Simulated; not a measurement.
Consider the formal exchange of groups at the Se–Ge bond: `C[O][Ge]([F])([Cl])[SeH]` + `CBC` → `CB(C)[SeH]` + `C[O][GeH]([F])[Cl]`.

Isolated molecules relaxed with PBE0-D4/def2-TZVP; ΔE leaves out vibrations. CBS: MP2 limit from def2 TZ/QZ plus the TZ coupled-cluster correction, frozen cores. DFT in def2-TZVPP. For Ge, Se outer-core shells are correlated without core-valence functions, which leaves a few kJ/mol of doubt a bond. Scalar relativity is left out up to krypton. One conformer a species, not always the lowest.

```
         level  ΔE (kJ/mol)
           PBE        -24.3
MP2/def2-QZVPP        -26.5
```

**Question.** What does CCSD(T)/CBS give? (Best estimate.)

**Answer.** Computed: -25.6 kJ/mol. The listed levels differ from it by 1.3, -0.9 kJ/mol.

Largest T1 diagnostic among the species: 0.012.

In def2-TZVPP, CCSD(T) changes the Hartree–Fock value by −10.5 kJ/mol (the triples alone add −1.3 kJ/mol) and MP2 changes it by −10.8 kJ/mol.

CCSD(T)/CBS has its own doubt, a few kJ/mol and more with outer-core shells, so smaller differences from it don't rank the levels.

Wall times of runs on species here: PBE0-D4/def2-TZVP vibrational analysis (3 runs), 88 s to 2.7 min each. They ran on 2 to 4 threads of Arm Neoverse V1 or Arm Neoverse V2 (where recorded). Some shared hosts; development build.
